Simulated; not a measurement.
`C[CH2][Zn][Cl]` + H–F → `[F][Zn][Cl]` + `CC` at 700 K and 1 bar (ligand exchange at a Zn–C bond).

Gas-phase electronic energies from the program, PBE0-D4/def2-TZVP geometries. CBS: MP2 limit from def2 TZ/QZ plus the TZ coupled-cluster correction, frozen cores. This one scheme is used for every species. Scalar relativity is left out up to krypton. Each species was taken in one conformer, which may not be the lowest.

```tsv
species	CCSD(T)/CBS energy (Eh)	H − E (kJ/mol)	S (J/(mol·K))
`C[CH2][Zn][Cl]`	-2317.32947	237.5	429.3
H–F	-100.39570	45.2	198.5
`[F][Zn][Cl]`	-2338.03728	45.0	320.3
`CC`	-79.71954	238.1	289.3
```

H − E and S are ideal-gas, rigid-rotor, harmonic terms from PBE0-D4/def2-TZVP, for one conformer and one mirror image of each species. 1 Eh = 2625.50 kJ/mol, R = 8.31446 J/(mol·K).

Task: By hand: ΔE, ΔH, ΔS and ΔG.

Result: ΔE = (-2338.03728) + (-79.71954) − (-2317.32947) − (-100.39570) = -0.03165 Eh = -83.1 kJ/mol. Δ(H − E) = 45.0 + 238.1 − 237.5 − 45.2 = 0.4, so ΔH = -82.7 kJ/mol. ΔS = 320.3 + 289.3 − 429.3 − 198.5 = -18.2 J/(mol·K). ΔG = -82.7 − 700 × (-18.2)/1000 = -70.0 kJ/mol.

Task: By hand: the equilibrium constant, and the temperature at which ΔG would vanish if ΔH and ΔS stayed fixed.

Result: log₁₀ K = −ΔG/(RT ln 10) = 5.2. ΔG = 0 at ΔH/ΔS = 4544 K, far beyond where these terms or the molecules hold.

ΔH outweighs TΔS. A doubt of 5 kJ/mol in ΔE shifts log₁₀ K by 0.4 here. Other conformers and mirror images would add mixing entropy, several J/(mol·K) or more a flexible species. These are equilibria of isolated gas molecules and say nothing of rates. Largest T1 diagnostic: 0.016 (customary marks: 0.02 for closed shells, 0.045 for open ones).

Wall-clock times of runs on species here (2 to 9 atoms): PBE0-D4/def2-TZVP relaxation (4 runs), 0.76 to 12 s each; PBE0-D4/def2-TZVP vibrational analysis (4 runs), 1.2 s to 1.7 min each. They ran on 2 to 4 threads of Arm Neoverse V1 or Arm Neoverse V2 (where recorded). Some hosts were shared, and the program was a development build.
